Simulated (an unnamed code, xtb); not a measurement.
One start, two levels: GeF3(CH3), start shape: square planar, trans C/F, F/F.

```xyz
8

Ge    -0.8666     0.1572     0.2390
F     -0.9621     1.4892    -0.9836
F     -2.5858     0.4692     0.7132
F     -0.7710    -1.1747     1.4616
C      1.0372    -0.1882    -0.2861
H      1.7003     0.4222     0.3271
H      1.2710    -1.2420    -0.1347
H      1.1771     0.0672    -1.3365
```
Charge 0, spin multiplicity 1.

With GFN2-xTB in xtb 6.7.1 the first stationary point (minimum) lies 110.3 kJ/mol below the start; the intended bonds are there, in a shape that is four-coordinate with largest angles of 116° and 116°; point group C3v.

Q: What does PBE0/def2-TZVP, restricted in the unnamed code give from the same start?

A: The same connectivity: the first stationary point (minimum) lies 224.3 kJ/mol below the start; the intended bonds are there, in a shape that is tetrahedral; point group C3v.
Distances (Å): Ge1–F2 1.714, Ge1–F3 1.714, Ge1–F4 1.714, Ge1–C5 1.911, C5–H6 1.089, C5–H7 1.089, C5–H8 1.089; angles (°): F2–Ge1–F3 105.4, F2–Ge1–F4 105.4, F2–Ge1–C5 113.3, F3–Ge1–F4 105.4, F3–Ge1–C5 113.3, F4–Ge1–C5 113.3, Ge1–C5–H6 109.3, Ge1–C5–H7 109.2, Ge1–C5–H8 109.2, H6–C5–H7 109.7, H6–C5–H8 109.7, H7–C5–H8 109.7.  Bonds are judged by distance (1.2 times the sum of covalent radii, 1.32 for bridging hydrogen, 1.5 where pieces are held stiffly; atoms across a flat four-ring of two O, N, S or halogen bridges, and doubly bridged s-block atoms, are not joined).
